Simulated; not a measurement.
Coupled-cluster diagnostics for the cluster IrC₆⁻.

Geometry of the singlet (r2SCAN-D4/def2-SVPD):

Cartesian coordinates in Å:
```
Ir 0.4296 -1.7468 -0.3961
C -1.3200 1.6457 -2.2235
C 0.8523 -1.1713 1.3412
C -0.7678 0.9060 -1.3498
C 0.2495 0.2225 0.9136
C 0.7330 0.0777 2.1611
C -0.1765 0.0661 -0.4465
```

In the def2 sets Ir takes a core potential; there is no spin–orbit coupling. Correlated methods freeze 6 core orbitals; core or outer-core shells of Ir are correlated, in sets that lack core-valence functions. Another isomer (singlet) lies 1.71 eV lower at PBE0-D4/def2-TZVPD; other spin states weren't run for this one.

Problem. Estimate the CCSD(T) correlation energy, the shares of MP2 and (T), T1 and the reference's ⟨S²⟩ for: charge -1, singlet, own geometry in def2-SVPD; and the rough time on 4 threads of Arm Neoverse V1 on a shared host.

Solution. 
| state | basis | correlation (eV) | MP2 share (%) | (T) share (%) | T1 | ⟨S²⟩ (pure) | wall time | remarks |
| --- | --- | --- | --- | --- | --- | --- | --- | --- |
| charge -1, singlet, own geometry | def2-SVPD | -34.320 | 97.2 | 6.6 | 0.049 | 0.00 (0.00) | 69 s | restricted SCF unstable |
Customary marks for T1 are 0.02 (closed shells), 0.045 (open shells) and about 0.05 (3d metals). T1 exceeds 0.02 in 1 of 1 rows and 0.045 in 1; the higher it lies, the less the single-reference result can be trusted.
